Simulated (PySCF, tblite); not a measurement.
A set of runs on `C=C1/C(=C/C)[CH][C@@H]1C=O` [radical]; the geometry of each is named by its level. Settings lines and outputs come from a driver script.

Species: C₈H₉O (doublet state).
Atom-mapped SMILES: `[CH2:1]=[C:2]1/[C:3](=[CH:4]/[CH3:5])[CH:6][C@@H:7]1[CH:8]=[O:9]` (hydrogens: H10, H11 on C1; H12 on C4; H13, H14, H15 on C5; H16 on C6; H17 on C7; H18 on C8)

Step 1: GFN2-xTB geometry optimisation, gas phase (tblite 0.8.0) (from a force-field or distance-geometry start)
```json
{"job": {"kind": "relax", "xc": "GFN2-xTB", "basis": "xTB"}, "charge": 0, "multiplicity": 2}
```
```
step      E/eV     max force
  0    -697.11708    3.696
  1    -697.37072    3.745
  2    -697.45038    1.240
...
 69    -697.55895    0.020
 70    -697.55905    0.021
 71    -697.55913    0.015
 72    -697.55918    0.011
 73    -697.55920    0.010
```

Energy lowered by 10.2 kcal/mol over 73 steps; largest atomic force 0.010 eV/Å at the end. «max force» is the largest atomic force in eV/Å.

Step 2: GFN2-xTB harmonic vibrations, gas phase (tblite 0.8.0) (on the GFN2-xTB geometry)
```json
{"job": {"kind": "ir", "xc": "GFN2-xTB", "basis": "xTB"}, "charge": 0, "multiplicity": 2}
```
```
(table of modes left out)
```

48 modes from 32 to 3154 cm⁻¹ (unscaled, harmonic); zero-point energy 87.6 kcal/mol; all wavenumbers are real at this level.

Step 3: UKS B3LYP, pcH-1 on C H O, non-relativistic, mean-field spin-orbit, GIAO (PySCF 2.14.0) (on the GFN2-xTB geometry)
```json
{"job": {"kind": "epr", "basis": "pcH-1"}, "charge": 0, "multiplicity": 2}
```
```
...
E = -385.39988638 Eh   <S^2> = 0.7824 (exact 0.7500)
g shifts (ppm)      1          2          3
  rmc          -145       -145       -145
  gc              2         32         28
  oz_so          38        555        961
  total        -105        442        844
hyperfine (MHz)  atom isotope    a_iso     a_fc   dipolar eigenvalues
    0   13C      -7.14      -7.14    -12.28      5.60      6.68
    1   13C      13.34      13.34     -2.99     -2.69      5.68
    2   13C     -48.93     -48.93    -25.52      8.41     17.11
    3   13C      53.59      53.59    -51.41    -49.90    101.31
    4   13C     -20.64     -20.64     -1.47      0.50      0.98
    5   13C      61.47      61.47    -50.61    -48.61     99.23
    6   13C     -21.66     -21.66     -1.94      0.92      1.02
    7   13C      46.89      46.89     -3.45     -2.38      5.83
    8   17O      -0.71      -0.71     -6.83      1.84      4.99
    9    1H       5.08       5.08     -3.54     -1.40      4.93
   10    1H       5.39       5.39     -2.20     -1.04      3.24
   11    1H     -40.98     -40.98    -24.35     -0.77     25.12
   12    1H       1.75       1.75     -3.27     -1.17      4.43
   13    1H      69.13      69.13     -3.51     -2.37      5.88
   14    1H      64.92      64.92     -3.49     -2.39      5.88
...
```

⟨S²⟩ 0.782; g_iso 2.0027. rmc, gc and oz_so are the mass-correction, gauge-correction and orbital-Zeeman/spin–orbit parts of the g shift along its three principal axes; a_iso is the isotropic hyperfine coupling and a_fc its Fermi-contact part. The log counts atoms from 0, this text from 1.

Task: CPU time on Arm Neoverse V1, one thread, no GPU, on a shared host?

Result: Step 3 CPU time: 1.8 min.

Geometry of the electronic-property runs (GFN2-xTB):
```
atom  x, y, z in Å
C1    -0.9699    2.1188   -0.6103
C2    -0.6334    1.0053    0.0087
C3     0.4722    0.0276   -0.0517
C4     1.5774   -0.0770   -0.8489
C5     2.5820   -1.1617   -0.7325
C6    -0.0734   -0.6936    1.0145
C7    -1.2780    0.2046    1.1402
C8    -2.5372   -0.5112    0.7462
O9    -3.4839   -0.6958    1.4584
H10   -0.3598    2.5367   -1.3935
H11   -1.8643    2.6601   -0.3507
H12    1.7452    0.6718   -1.6089
H13    2.3040   -1.8719    0.0406
H14    3.5629   -0.7458   -0.4939
H15    2.6839   -1.6888   -1.6829
H16    0.1887   -1.5856    1.5469
H17   -1.4207    0.7164    2.0951
H18   -2.5044   -0.9036   -0.2890
```

 (This holds for the electronic-property runs.)

One conformer stands for the species.
